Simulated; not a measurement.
Reactions of C2H6BNS (`BC(=N)CS`).

Computed with an electronic-structure code on PBE0-D4/def2-TZVP structures; ΔE is electronic, products minus reactants. CCSD(T)/CBS adds triple-zeta CCSD(T) − MP2 to the extrapolated MP2 energy (def2 sets, frozen cores). This one scheme is used for every species, atoms too. DFT in def2-TZVPP. B3LYP here is the variant with VWN-RPA as its local correlation; programs differ in this. No spin–orbit coupling; open shells (•) take unrestricted orbitals. Spin–orbit coupling would lower the free atoms: a little for B, C, S. Bonds to As are less sure, by a few kJ/mol each and by 10 to 20 or more in all where they break to atoms, as the def2 sets lack core-valence functions. Scalar relativity is left out up to krypton. One conformer a species, not always the lowest. Close contacts that the SMILES don't draw, and that count in the energies: S···B 2.14 Å in `BC(=N)CS`.

```tsv
reaction	CCSD(T)/CBS(def2) (kcal/mol)
`BC(=N)CS` + H₂ → `N=CCS` + BH₃	-0.3
`BC(=N)CS` + `BC(=C)O` → `BC(B)=C` + `N=C(O)CS`	-13.7
`BC(=N)CS` + `CF` → `BC(=N)CF` + CH₃SH	3.8
`BC(=N)CS` → `CC1NB1S`	-36.1
`BC(=N)CS` → B• + 2 C• + 6 H• + N• + S•	?
`BC(=N)CS` → `BN=CSC`	-29.3
`BC(=N)CS` + H₂O → `N=C(O)CS` + BH₃	5.6
`BC(=N)CS` + H–F → `BC(=N)F` + CH₃SH	?
`BC(=N)CS` + `[AsH3]` → `B[AsH2]` + `N=CCS`	-3.0
`BC(=N)CS` + `C#CO` → `BC#C` + `N=C(O)CS`	?
```

(1) Fill in the missing values. (Estimate.)

Largest T1 diagnostic: 0.015, for `BN=CSC`.

Answers

(1) The program gave: `BC(=N)CS` → B• + 2 C• + 6 H• + N• + S•: +965.4 kcal/mol; `BC(=N)CS` + H–F → `BC(=N)F` + CH₃SH: +7.1 kcal/mol; `BC(=N)CS` + `C#CO` → `BC#C` + `N=C(O)CS`: -33.7 kcal/mol.

Wall times of runs on species here (2 to 11 atoms): PBE0-D4/def2-TZVPP single point (19 runs), 0.05 to 15 s each; PBE0-D4/def2-TZVP vibrational analysis (14 runs), 0.15 s to 6.5 min each; PBE0-D4/def2-TZVP relaxation (19 runs), 0.15 to 92 s each; CCSD(T)/def2-TZVPP single point (19 runs), 0.1 s to 3 min each. They ran on 2 to 4 threads of various AMD EPYC, Arm Neoverse and Intel Xeon processors (where recorded). Some hosts were shared, and the program was a development build.
